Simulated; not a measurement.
Results of a calculation; reference values are marked as such.
Task: Isoelectronic series with 4 electrons, each ion in its NIST ground configuration. Code: a radial shooting solver on a logarithmic mesh with Libxc functionals. Model: scalar-relativistic Kohn-Sham, PBE, spin-polarised, spherical densities, point nucleus. Total energies (hartree) and orbital eigenvalues (hartree):

| ion | configuration | E (hartree) | 2s | 1s |
|---|---|---|---|---|
| Be | [He] 2s2 | -14.63287 | -0.20615 | -3.90326 |
| Mg8+ | [He] 2s2 | -162.29736 | -11.37906 | -57.80067 |
| Ca16+ | [He] 2s2 | -471.93461 | -38.76629 | -176.4334 |
| Kr32+ | [He] 2s2 | -1592.99097 | -143.8918 | -613.6745 |
| Ru40+ | [He] 2s2 | -2417.74898 | -223.1524 | -937.2577 |
| Te48+ | [He] 2s2 | -3431.96446 | -321.7498 | -1335.793 |
| Nd56+ | [He] 2s2 | -4649.9307 | -441.3506 | -1814.627 |
| Er64+ | [He] 2s2 | -6090.6989 | -584.1894 | -2380.883 |
| Os72+ | [He] 2s2 | -7779.8822 | -753.2880 | -3044.120 |
| Po80+ | [He] 2s2 | -9752.5877 | -952.8117 | -3817.413 |
| U88+ | [He] 2s2 | -12058.4485 | -1188.683 | -4719.200 |
| Fm96+ | [He] 2s2 | -14770.9238 | -1469.722 | -5776.675 |
| Hs104+ | [He] 2s2 | -18006.3395 | -1809.980 | -7032.736 |

Estimate the row of Ni24+ ([He] 2s2).

Result: E (hartree) -947.00058; 2s -82.72985; 1s -361.0432.

Cost: 14 timed runs behind this took 0.06 to 0.08 s of wall time each (median 0.07 s), on one thread (processor not recorded).
